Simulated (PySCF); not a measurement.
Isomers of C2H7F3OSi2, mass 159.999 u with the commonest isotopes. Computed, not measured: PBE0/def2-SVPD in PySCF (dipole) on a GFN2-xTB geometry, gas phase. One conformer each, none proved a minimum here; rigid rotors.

**Question.** Order these by dipole moment, largest first.
A. `[F:1][C:2]([F:3])([F:4])[SiH2:5][O:6][CH2:7][SiH3:8]` with C2–Si5–O6–C7 179°, Si5–O6–C7–Si8 -90°
B. `[OH:1][SiH2:2][CH2:3][SiH2:4][C:5]([F:6])([F:7])[F:8]` with H–O1–Si2–C3 -61°, O1–Si2–C3–Si4 77°, Si2–C3–Si4–C5 -63°
C. `[F:1][Si:2]([F:3])([F:4])[O:5][CH2:6][CH2:7][SiH3:8]` with Si2–O5–C6–C7 180°, O5–C6–C7–Si8 180°
D. `[OH:1][Si@H:2]([CH2:3][SiH3:4])[C:5]([F:6])([F:7])[F:8]` with H–O1–Si2–C3 158°, O1–Si2–C3–Si4 179°
E. `[F:1][CH2:2][C:3]([F:4])([F:5])[SiH2:6][O:7][SiH3:8]` with F1–C2–C3–F4 -119°, C2–C3–Si6–O7 178°, C3–Si6–O7–Si8 9°

**Answer.** A (3.85 D), C (3.00 D), B (2.64 D), D (2.14 D), E (0.23 D).

**Question.** Order these by radius of gyration √(Σ m r²/M), smallest first.
A. `[OH:1][SiH2:2][CH2:3][SiH2:4][C:5]([F:6])([F:7])[F:8]` with H–O1–Si2–C3 -61°, O1–Si2–C3–Si4 77°, Si2–C3–Si4–C5 -63°
B. `[F:1][CH2:2][C:3]([F:4])([F:5])[SiH2:6][O:7][SiH3:8]` with F1–C2–C3–F4 -119°, C2–C3–Si6–O7 178°, C3–Si6–O7–Si8 9°
C. `[F:1][Si:2]([F:3])([F:4])[O:5][CH2:6][CH2:7][SiH3:8]` with Si2–O5–C6–C7 180°, O5–C6–C7–Si8 180°
D. `[F:1][C:2]([F:3])([F:4])[SiH2:5][O:6][CH2:7][SiH3:8]` with C2–Si5–O6–C7 179°, Si5–O6–C7–Si8 -90°

**Answer.** A (2.133 Å), B (2.198 Å), D (2.411 Å), C (2.610 Å).

**Question.** Order these by rotational constant B, largest first.
A. `[F:1][Si:2]([F:3])([F:4])[O:5][CH2:6][CH2:7][SiH3:8]` with Si2–O5–C6–C7 180°, O5–C6–C7–Si8 180°
B. `[F:1][CH2:2][C:3]([F:4])([F:5])[SiH2:6][O:7][SiH3:8]` with F1–C2–C3–F4 -119°, C2–C3–Si6–O7 178°, C3–Si6–O7–Si8 9°
C. `[F:1][C:2]([F:3])([F:4])[SiH2:5][O:6][CH2:7][SiH3:8]` with C2–Si5–O6–C7 179°, Si5–O6–C7–Si8 -90°
D. `[OH:1][Si@H:2]([CH2:3][SiH3:4])[C:5]([F:6])([F:7])[F:8]` with H–O1–Si2–C3 158°, O1–Si2–C3–Si4 179°
E. `[OH:1][SiH2:2][CH2:3][SiH2:4][C:5]([F:6])([F:7])[F:8]` with H–O1–Si2–C3 -61°, O1–Si2–C3–Si4 77°, Si2–C3–Si4–C5 -63°

**Answer.** D (1001 MHz), E (915.0 MHz), B (802.9 MHz), C (602.3 MHz), A (500.9 MHz).

```
                  SMILES  point group  Ia (u·Å²)  Ib (u·Å²)  Ic (u·Å²)      κ  μa (D)  μb (D)  μc (D)
  FC(F)(F)[SiH2]OC[SiH3]           C1     164.28     839.11     857.34  -0.99    3.41    1.60    0.81
    F[Si](F)(F)OCC[SiH3]           Cs     145.86    1009.04    1024.46  -0.99    2.98    0.28    0.00
  CO[SiH2][SiH2]C(F)(F)F           Cs     141.78     847.84     887.11  -0.98    3.84    0.38    0.00
  FCC(F)(F)[SiH2]O[SiH3]            –     195.98     629.42     721.06  -0.89    0.19    0.10    0.08
  O[SiH2]C[SiH2]C(F)(F)F           C1     234.83     552.30     668.14  -0.77    0.62    2.55    0.22
O[Si@H](C[SiH3])C(F)(F)F           C1     280.08     505.11     664.39  -0.54    0.94    1.89    0.36
```

Timing: 6 timed runs behind this (TDDFT PBE0/def2-SVPD; inputs of 15 atoms) took 54 s to 2.3 min of wall time each (median 63 s), on one thread of Intel Xeon Platinum 8259CL or Intel Xeon at 2.5 GHz. The hosts were shared with other jobs, which can slow a run.
